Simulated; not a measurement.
The erbium ion Er4+, configuration [Xe] 4f10.

All-electron calculation, non-relativistic Kohn-Sham, LDA (Slater exchange, Perdew-Wang correlation), spin-unpolarised, spherical densities, point nucleus; relativity is left out, which matters for an element this heavy. Program: a radial shooting solver on a logarithmic mesh with Libxc functionals.

Energy parts (hartree):
| part | energy |
|---|---|
| total | -12491.0418 |
| kinetic | 12486.1519 |
| electron-nucleus | -29591.3917 |
| Hartree | 4870.8221 |
| exchange-correlation | -256.6240 |

Orbitals (lengths in bohr, moments of r in powers of bohr):
orbital  occ.  eigenvalue (hartree)      <r^2>      <r^4>   <1/r>      <r>
1s          2             -1963.859  0.0006651  1.116e-06   67.41  0.02231
2s          2             -318.4208    0.01050  0.0001856   15.73  0.09465
2p          6             -304.1185   0.007789  0.0001175   15.77  0.08016
3s          2             -72.47940    0.06711   0.006724   5.981   0.2427
3p          6             -65.98514    0.06245   0.006081   5.928   0.2325
3d         10             -53.84192    0.04928   0.004272   5.839   0.2051
4s          2             -15.52670     0.3343     0.1622   2.567   0.5445
4p          6             -12.91632     0.3500     0.1827   2.475   0.5549
4d         10              -8.20890     0.3909     0.2471   2.273   0.5808
4f         10              -2.28614     0.6196     0.8966   1.810   0.7021
5s          2              -3.32006      1.863      5.033   1.019    1.290
5p          6              -2.57168      2.262      7.599  0.9180    1.418

The highest occupied level is 4f at -62.209 eV. The electron density at the nucleus is 2.24e+05 e/bohr^3. The density falls to 0.001 e/bohr^3 at r = 3.02 bohr. Summed over all electrons, <r^2> = 31.24 bohr^2, which gives a Langevin (diamagnetic) susceptibility term of -24.7 x 10^-6 cm^3/mol. Virial ratio -V/T = 2.00039.

Time and hardware: the run behind this took 0.09 s of wall time on one thread (processor not recorded).
